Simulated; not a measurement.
## Nudged elastic band run: C2H7BO

The input (input.yaml):

```yaml
crystal:
  periodic: [false, false, false]
  atoms:
    - { symbol: C, position_ang: [-0.072288, 1.350885, -0.621295] }
    - { symbol: B, position_ang: [-0.217807, -0.177976, -0.27833] }
    - { symbol: C, position_ang: [0.479521, -0.816896, 0.988313] }
    - { symbol: O, position_ang: [-0.978989, -0.927499, -1.117372] }
    - { symbol: H, position_ang: [-0.423913, 1.592941, -1.63426] }
    - { symbol: H, position_ang: [-0.675249, 1.938729, 0.093313] }
    - { symbol: H, position_ang: [0.964326, 1.705148, -0.50525] }
    - { symbol: H, position_ang: [0.19403, -1.861509, 1.192119] }
    - { symbol: H, position_ang: [1.574633, -0.789226, 0.855225] }
    - { symbol: H, position_ang: [0.272143, -0.222125, 1.892612] }
    - { symbol: H, position_ang: [-1.051008, -1.849471, -0.844476] }
basis:
  gaussian: { orbitals: def2-SVP }
hamiltonian:
  xc: cam_b3lyp
  dispersion: d4
neb:
  order_check: false
  images: 5
  f_tol: 0.05
  max_iterations: 60
  final_atoms:
    - { symbol: C, position_ang: [0.27067262, 1.47243396, -0.10295226] }
    - { symbol: B, position_ang: [-0.57217377, -0.9984278, 0.0053413] }
    - { symbol: C, position_ang: [0.5810612, 0.02508332, 0.28327672] }
    - { symbol: O, position_ang: [-0.26586134, -2.25292457, -0.39334427] }
    - { symbol: H, position_ang: [0.12064234, 1.57789796, -1.18926975] }
    - { symbol: H, position_ang: [-0.64912675, 1.83028917, 0.38576142] }
    - { symbol: H, position_ang: [1.08285104, 2.15949953, 0.17970189] }
    - { symbol: H, position_ang: [-1.74158974, -0.70073357, 0.16675316] }
    - { symbol: H, position_ang: [1.51704644, -0.32323391, -0.18405484] }
    - { symbol: H, position_ang: [0.75993777, -0.02886895, 1.37606616] }
    - { symbol: H, position_ang: [-1.03806081, -2.81801414, -0.50668054] }
  initial_path:
    images:
      - { positions_ang: [[-0.072288, 1.350885, -0.621295], [-0.217807, -0.177976, -0.27833], [0.479521, -0.816896, 0.988313], [-0.978989, -0.927499, -1.117372], [-0.423913, 1.592941, -1.63426], [-0.675249, 1.938729, 0.093313], [0.964326, 1.705148, -0.50525], [0.19403, -1.861509, 1.192119], [1.574633, -0.789226, 0.855225], [0.272143, -0.222125, 1.892612], [-1.051008, -1.849471, -0.844476]] }
      - { positions_ang: [[-0.0642187, 1.29839159, -0.5994293], [-0.13957301, -0.22467279, -0.26444638], [0.57084699, -0.80893147, 1.01187302], [-0.816597, -1.04697608, -1.12758268], [-0.50232346, 1.51833344, -1.59957732], [-0.66317924, 1.88041439, 0.1478151], [0.95657705, 1.69521045, -0.5599738], [-0.01971591, -1.71967674, 0.98196033], [1.66422549, -0.66726524, 0.92865088], [0.27880806, -0.27057493, 1.92557573], [-1.19945126, -1.71125162, -0.82426659]] }
      - { positions_ang: [[-0.0561494, 1.24589817, -0.57756359], [-0.06133901, -0.27136957, -0.25056275], [0.66217298, -0.80096694, 1.03543303], [-0.65420499, -1.16645316, -1.13779336], [-0.58073391, 1.44372587, -1.56489465], [-0.65110949, 1.82209979, 0.2023172], [0.94882809, 1.6852729, -0.6146976], [-0.23346183, -1.57784448, 0.77180165], [1.75381797, -0.54530449, 1.00207677], [0.28547311, -0.31902486, 1.95853947], [-1.34789452, -1.57303225, -0.80405718]] }
      - { positions_ang: [[-0.0480801, 1.19340476, -0.55569789], [0.01689498, -0.31806636, -0.23667913], [0.75349898, -0.79300241, 1.05899305], [-0.49181299, -1.28593023, -1.14800404], [-0.65914437, 1.36911831, -1.53021197], [-0.63903973, 1.76378518, 0.2568193], [0.94107914, 1.67533535, -0.66942139], [-0.44720774, -1.43601222, 0.56164298], [1.84341046, -0.42334373, 1.07550265], [0.29213817, -0.36747478, 1.9915032], [-1.49633779, -1.43481287, -0.78384777]] }
      - { positions_ang: [[0.0581708, 1.28641449, -0.40478268], [-0.17946127, -0.5448535, -0.15600565], [0.69601972, -0.52030717, 0.80042094], [-0.41649577, -1.60826168, -0.89645078], [-0.39921547, 1.43871152, -1.41656456], [-0.64240207, 1.78595318, 0.29980001], [0.98833644, 1.83672341, -0.3863803], [-0.87866841, -1.19091934, 0.43001304], [1.73462245, -0.38997379, 0.65565015], [0.44807137, -0.25460617, 1.78635752], [-1.34357879, -1.89587996, -0.69145869]] }
      - { positions_ang: [[0.16442171, 1.37942423, -0.25386747], [-0.37581752, -0.77164065, -0.07533218], [0.63854046, -0.24761192, 0.54184883], [-0.34117856, -1.93059313, -0.64489752], [-0.13928656, 1.50830474, -1.30291715], [-0.64576441, 1.80812117, 0.34278071], [1.03559374, 1.99811147, -0.10333921], [-1.31012908, -0.94582645, 0.2983831], [1.62583444, -0.35660385, 0.23579766], [0.60400457, -0.14173756, 1.58121184], [-1.1908198, -2.35694705, -0.59906961]] }
      - { positions_ang: [[0.27067262, 1.47243396, -0.10295226], [-0.57217377, -0.9984278, 0.0053413], [0.5810612, 0.02508332, 0.28327672], [-0.26586134, -2.25292457, -0.39334427], [0.12064234, 1.57789796, -1.18926975], [-0.64912675, 1.83028917, 0.38576142], [1.08285104, 2.15949953, 0.17970189], [-1.74158974, -0.70073357, 0.16675316], [1.51704644, -0.32323391, -0.18405484], [0.75993777, -0.02886895, 1.37606616], [-1.03806081, -2.81801414, -0.50668054]] }
```

Run as:

```bash
$ dft run input.yaml --threads 2 --pin off --max-ram 3072MiB --backend cpu --events-out ev --progress --plain --runs-dir out
```

Output, in part (warnings, iteration lines, the closing report on the highest movable image, with atoms numbered from 0):

```
NEB end point (image 0): max|allowed force component| = 3.396e-3 eV/Å (the criterion of neb.relax_end_points is 1.000e-2)
NEB end point (image 6): max|allowed force component| = 1.787e-2 eV/Å (the criterion of neb.relax_end_points is 1.000e-2)
NEB iter   1: max|band force component| = 9.614e0 eV/Å  barrier→ = 9.4359 eV  barrier← = 8.8461 eV  Δτ_max = 0.2000 Å  (182 SCF iters)
NEB iter   2: max|band force component| = 4.174e0 eV/Å  barrier→ = 6.0654 eV  barrier← = 5.4756 eV  Δτ_max = 0.2000 Å  (158 SCF iters)
NEB iter   3: max|band force component| = 2.972e0 eV/Å  barrier→ = 4.6343 eV  barrier← = 4.0445 eV  Δτ_max = 0.1916 Å  (153 SCF iters)
NEB iter   4: max|band force component| = 2.436e0 eV/Å  barrier→ = 4.9732 eV  barrier← = 4.3834 eV  Δτ_max = 0.2000 Å  (140 SCF iters)
NEB iter   5: max|band force component| = 3.675e0 eV/Å  barrier→ = 6.3851 eV  barrier← = 5.7953 eV  Δτ_max = 0.0991 Å  (150 SCF iters)
NEB iter   6: max|band force component| = 3.349e0 eV/Å  barrier→ = 5.9476 eV  barrier← = 5.3578 eV  Δτ_max = 0.1977 Å  (138 SCF iters)
NEB iter   7: max|band force component| = 1.328e0 eV/Å  barrier→ = 4.9126 eV  barrier← = 4.3228 eV  Δτ_max = 0.1948 Å  (149 SCF iters)
NEB iter   8: max|band force component| = 1.580e0 eV/Å  barrier→ = 4.4621 eV  barrier← = 3.8723 eV  Δτ_max = 0.1002 Å  (141 SCF iters)
NEB iter   9: max|band force component| = 9.383e-1 eV/Å  barrier→ = 4.1442 eV  barrier← = 3.5544 eV  Δτ_max = 0.0999 Å  (132 SCF iters)
NEB iter  10: max|band force component| = 6.259e-1 eV/Å  barrier→ = 3.8815 eV  barrier← = 3.2916 eV  Δτ_max = 0.1004 Å  (135 SCF iters)
NEB iter  11: max|band force component| = 6.436e-1 eV/Å  barrier→ = 3.8001 eV  barrier← = 3.2103 eV  CI = image 3  Δτ_max = 0.1001 Å  (135 SCF iters)
NEB iter  12: max|band force component| = 5.356e-1 eV/Å  barrier→ = 3.9310 eV  barrier← = 3.3412 eV  CI = image 3  Δτ_max = 0.1998 Å  (134 SCF iters)
NEB iter  13: max|band force component| = 3.568e-1 eV/Å  barrier→ = 3.9000 eV  barrier← = 3.3102 eV  CI = image 3  Δτ_max = 0.1625 Å  (138 SCF iters)
NEB iter  14: max|band force component| = 2.352e-1 eV/Å  barrier→ = 3.8832 eV  barrier← = 3.2934 eV  CI = image 3  Δτ_max = 0.1972 Å  (132 SCF iters)
NEB iter  15: max|band force component| = 8.136e-1 eV/Å  barrier→ = 3.9017 eV  barrier← = 3.3119 eV  CI = image 3  Δτ_max = 0.1002 Å  (134 SCF iters)
NEB iter  16: max|band force component| = 2.664e-1 eV/Å  barrier→ = 3.8637 eV  barrier← = 3.2739 eV  CI = image 3  Δτ_max = 0.0538 Å  (135 SCF iters)
NEB iter  17: max|band force component| = 1.381e-1 eV/Å  barrier→ = 3.8542 eV  barrier← = 3.2644 eV  CI = image 3  Δτ_max = 0.0273 Å  (122 SCF iters)
NEB iter  18: max|band force component| = 6.225e-2 eV/Å  barrier→ = 3.8512 eV  barrier← = 3.2614 eV  CI = image 3  Δτ_max = 0.0506 Å  (127 SCF iters)
NEB iter  19: max|band force component| = 4.208e-2 eV/Å  barrier→ = 3.8496 eV  barrier← = 3.2598 eV  CI = image 3  Δτ_max = 0.0000 Å  (254 SCF iters)
Total energy: -4903.67037333 eV, -180.2065623926 hartree
Atom 0 at    -0.277848     1.110488    -0.364998 Å, force    -0.007423     0.021380     0.010207 eV/Å
Atom 1 at    -0.183205    -0.557644     0.002508 Å, force    -0.014982    -0.009518     0.029223 eV/Å
Atom 2 at     0.929548    -0.548459     1.004500 Å, force     0.037255    -0.013678    -0.031871 eV/Å
Atom 3 at    -0.100460    -1.439346    -1.100016 Å, force     0.019802    -0.015656    -0.003710 eV/Å
Atom 4 at    -1.134790     1.174412    -1.050903 Å, force    -0.007227    -0.007933     0.007328 eV/Å
Atom 5 at    -0.472371     1.759108     0.498546 Å, force     0.001961     0.000194    -0.006503 eV/Å
Atom 6 at     0.618117     1.456321    -0.896809 Å, force     0.010482    -0.006648    -0.003121 eV/Å
Atom 7 at    -1.177481    -0.626201     0.772735 Å, force    -0.013196    -0.003093    -0.017052 eV/Å
Atom 8 at     1.876429    -1.110043     0.947079 Å, force    -0.020599     0.006279     0.010494 eV/Å
Atom 9 at     0.855487     0.102693     1.881974 Å, force     0.003221     0.014898     0.010787 eV/Å
Atom 10 at    -0.868028    -1.378330    -1.674016 Å, force    -0.009295     0.013775    -0.005782 eV/Å
Dipole moment:     0.093751     0.252280     0.247443 e Å
```

The forces met the threshold. Neighbouring images differ by up to 3.8 eV, so the band resolves the path poorly. A vibrational analysis at the climbing image gives one clearly imaginary mode, 603i cm⁻¹: a first-order saddle point. The orbitals stay closed-shell, which can raise the energy where a bond breaks towards radicals; this wasn't checked here.

Final band (atoms are numbered from 1 in the order of the input):

```
image  path coordinate (Å)  energy (kJ/mol)  C1–B2 (Å)  C3–H8 (Å)  C1–C3 (Å)
    0                 0.00              0.0       1.57       1.10       2.76
    1                 1.65              1.6       1.57       1.10       2.77
    2                 3.31              8.8       1.57       1.11       2.71
    3                 4.96            371.4       1.71       2.12       2.47
    4                 6.51            104.9       2.18       2.36       1.59
    5                 8.07             62.7       2.50       2.45       1.54
    6                 9.62             56.9       2.61       2.44       1.53
```

The run took 3 min on 2 threads of Arm Neoverse V1, on a shared host, peak memory 0.2 GiB.
